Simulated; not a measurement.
`[AlH2][O]CCCl` + HBr → `ClCBr` + `C[O][AlH2]`  (substitution at a C–C bond)

Calculated with an electronic-structure code (gas phase, PBE0-D4/def2-TZVP geometries, no zero-point term in ΔE). CBS: MP2 limit from def2 TZ/QZ plus the TZ coupled-cluster correction, frozen cores. Functionals use def2-TZVPP. B3LYP here is the variant with VWN-RPA as its local correlation; programs differ in this. HSE06 is defined as in plane-wave codes. For Br outer-core shells are correlated without core-valence functions, which leaves a few kJ/mol of doubt a bond. Scalar relativity is left out up to krypton. One conformer a species, not always the lowest.

`[AlH2][O]CCCl`:

```xyz
11

Al    0.624   -1.950    1.085
O    -0.377   -0.778    0.385
C    -0.297    0.611    0.266
C    -0.373    0.984   -1.200
Cl   -0.334    2.753   -1.387
H     1.971   -1.473    1.766
H     0.115   -3.437    0.988
H    -1.134    1.078    0.797
H     0.631    1.013    0.695
H    -1.300    0.622   -1.642
H     0.473    0.577   -1.753
```

HBr:

```xyz
2

Br    0.164   -0.557   -0.409
H    -0.164    0.557    0.409
```

`ClCBr`:

```xyz
5

Cl   -0.919    1.021   -1.007
C     0.075    0.101    0.109
Br    0.034   -1.800   -0.223
H    -0.295    0.257    1.117
H     1.106    0.421    0.004
```

`C[O][AlH2]`:

Z-matrix (Å, degrees):
```
C
O 1 1.397
H 1 1.098 2 112.6
H 1 1.095 2 110.1 3 120.6
H 1 1.095 2 110.1 3 -120.6
Al 2 1.686 1 134.1 3 0.5
H 6 1.585 2 118.7 1 -0.0
H 6 1.577 2 116.3 1 -180.0
```

```
       level  ΔE (kJ/mol)
    HSE06-D4         44.5
CAM-B3LYP-D4         48.0
      revPBE         32.6
       B3LYP         39.0
```

Task: What does CCSD(T)/CBS give? (Best estimate.)

Result: Computed: +47.2 kJ/mol. The listed levels differ from it by -2.7, 0.8, -14.6, -8.2 kJ/mol.

Task: What do rigid-rotor, harmonic-oscillator terms from PBE0-D4/def2-TZVP frequencies (298.15 K, 1 bar) make of the CCSD(T)/CBS value? (An estimate is asked.)

Result: the program gave: ΔZPE = +6.8 kJ/mol, ΔH = +52.3 kJ/mol, ΔS = 24 J/(mol·K), ΔG = +45.0 kJ/mol. Modes under 50 cm⁻¹ make the entropy rough.

Largest T1 diagnostic among the species: 0.012.

Leaving LDA and LC-ωPBE aside and taking each functional with its dispersion term where it has one, the values, not all of them listed here, spread over 11.6 kJ/mol, from BLYP-D4 to r2SCAN0-D4. LDA lies +12.7 kJ/mol from PBE without D4. From PBE to PBE0 (25 % exact exchange), in def2-TZVPP and without D4, ΔE moves by +6.1 kJ/mol.

CCSD(T)/CBS has its own doubt, a few kJ/mol and more with outer-core shells, so smaller differences from it don't rank the levels.

Wall times of runs on species here (2 to 11 atoms): BLYP-D4/def2-TZVPP single point (4 runs), 0.44 to 2.5 s each; PBE0-D4/def2-TZVPP single point (4 runs), 0.5 to 4.4 s each; CAM-B3LYP-D4/def2-TZVPP single point (4 runs), 0.53 to 4.1 s each; r2SCAN0-D4/def2-TZVPP single point (4 runs), 0.9 to 7.5 s each; PBE0-D4/def2-TZVP relaxation (4 runs), 2.5 to 54 s each; PBE0-D4/def2-TZVP vibrational analysis (4 runs), 3.5 s to 3.1 min each. They ran on 2 to 4 threads of various AMD EPYC and Arm Neoverse processors. The hosts were shared, and the program was a development build.
